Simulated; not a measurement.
Input:

```yaml
crystal:
  periodic: [false, false, false]
  atoms:
    - { symbol: Zn, position_ang: [0.0, 0.0, 0.0] }
    - { symbol: C, position_ang: [0.0, 0.0, 2.33] }
    - { symbol: H, position_ang: [-0.9996, -0.3092, 2.7005] }
    - { symbol: H, position_ang: [0.7676, -0.7111, 2.7005] }
    - { symbol: H, position_ang: [0.232, 1.0203, 2.7005] }
    - { symbol: Cl, position_ang: [0.0, 0.0, -2.24] }
    - { symbol: H, position_ang: [-1.3331, 1.1713, 0.5897] }
    - { symbol: H, position_ang: [-1.0619, 0.9331, 1.5733] }
basis:
  gaussian: { orbitals: def2-SVP }
hamiltonian:
  xc: pbe
  dispersion: d4
relax:
  f_tol: 0.15
  max_steps: 25
  restrain:
    - { distance: [0, 6], at: 1.57, k: 30.0 }
    - { distance: [7, 1], at: 1.11, k: 30.0 }
    - { distance: [0, 1], at: 3.18, k: 30.0 }
    - { distance: [7, 6], at: 1.86, k: 30.0 }
output:
  orbitals: {}
```

Command:

```bash
$ dft run input.yaml --threads 2 --pin off --max-ram 3072MiB --backend cpu --events-out ev --progress --plain --runs-dir out
```

Hardware: 2 threads of Arm Neoverse V1 (shared host).

Roughly how long does this run take, and how much memory?

19 s, with a peak of 0.13 GiB, for 12 ionic steps.
